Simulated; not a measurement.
CH₄FOSb (`C[O][SbH][F]`) at its PBE0-D4/def2-TZVP geometry, where that method's forces vanish. Total charge 0; spin multiplicity 1. Sb takes the def2 core potential.

```xyz
8

C     0.7166   -0.6745    0.4332
O    -0.0379   -0.7798   -0.7573
Sb   -1.1785    0.6677   -1.3473
F    -2.1931    0.8488    0.2729
H     0.0701   -0.6405    1.3152
H     1.3572   -1.5568    0.5010
H     1.3508    0.2208    0.4315
H    -0.0852    1.9142   -0.8492
```

Q: What forces (eV/Å) does r2SCAN-D4/def2-TZVPP give on these atoms in the Gaussian-basis code of the program? (Best estimate.)

A: Computed: 
```
C1   0.174  0.044  0.281
O2  -0.064 -0.180 -0.213
Sb3 -0.077  0.089 -0.205
F4  -0.045  0.008  0.117
H5   0.002  0.002 -0.006
H6  -0.016  0.009 -0.007
H7  -0.003 -0.003  0.002
H8   0.029  0.031  0.032
```

Wall times of runs on this molecule (8 atoms): PBE0-D4/def2-TZVPP single point, 2.6 s; PBE0-D4/def2-TZVP vibrational analysis, 1.7 min. They ran on 2 threads (processor not recorded). The program was a development build.
